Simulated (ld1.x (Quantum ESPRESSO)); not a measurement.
PBE ultrasoft dataset for U (Z = 92), fully relativistic all-electron reference.

* Element: U
* Generator: ld1.x (Quantum ESPRESSO) 7.5
* Type: ultrasoft
* Functional: PBE
* Relativity: fully relativistic
* Frozen core: [Xe] 4f14 5d10
* Valence charge: 14
* Reference configuration: 5f3 6s2 6p6 6d1 7s2 7p0
* Partial waves: 6s (bound): rcut 2.10, rcutus 2.80 bohr; 7s (bound): rcut 2.10, rcutus 2.80 bohr; 6p (bound): rcut 2.60, rcutus 3.00 bohr; 7p (bound, empty): rcut 2.60, rcutus 3.00 bohr; 6d (bound): rcut 3.60, rcutus 4.80 bohr; 6d channel at 1.7 Ry: rcut 3.60, rcutus 4.80 bohr; 5f (bound): rcut 1.90, rcutus 2.00 bohr; 5f channel at 0.35 Ry: rcut 1.90, rcutus 2.00 bohr
* Local potential: all-electron potential smoothed inside 2.95 bohr (lloc = -1)
* Core correction: none
* Augmentation charge: PSQ, radius 1.60 bohr

Open shells are filled in proportion to 2j + 1 (rel_dist='average').

All-electron outer shells of the reference configuration (PBE, scalar-relativistic, ld1.x):

```tsv
shell	level (eV)	outermost node (bohr)	outermost maximum (bohr)
5p	-207.22	0.41	0.71
5d	-98.98	0.43	0.80
6s	-47.86	0.78	1.35
6p	-23.24	0.89	1.61
7s	-4.23	1.75	3.50
5f	-3.34	0.44	1.05
6d	-2.33	1.07	2.41
7p	-1.15	2.22	4.97
```

Task: Does the generator finish with these settings?

Result: Yes, a potential is produced and its reference levels are reproduced.

Task: Is the overlap operator S = 1 + Σ q|β⟩⟨β| positive definite (Bessel basis up to 400 Ry)?

Result: No: its lowest eigenvalue is -1.684, in the p1/2 channel, so the generalised eigenproblem breaks down once the basis is large enough.

Test run stopped at test 1 of 7 (negative rho).

An occupied level of the Bessel-basis test differs from the generator's by 0.02 Ry, so cutoffs and ghosts were not judged. Its overlap operator is not positive definite in a basis up to 400 Ry (lowest eigenvalue p1/2 -1.68, p3/2 -0.56), so the file is unfit for use: the generalised eigenproblem breaks down once the basis is large enough, and its test numbers describe a broken file.

Cost: the calculation behind this took 6.6 s of wall time on one thread (processor not recorded).
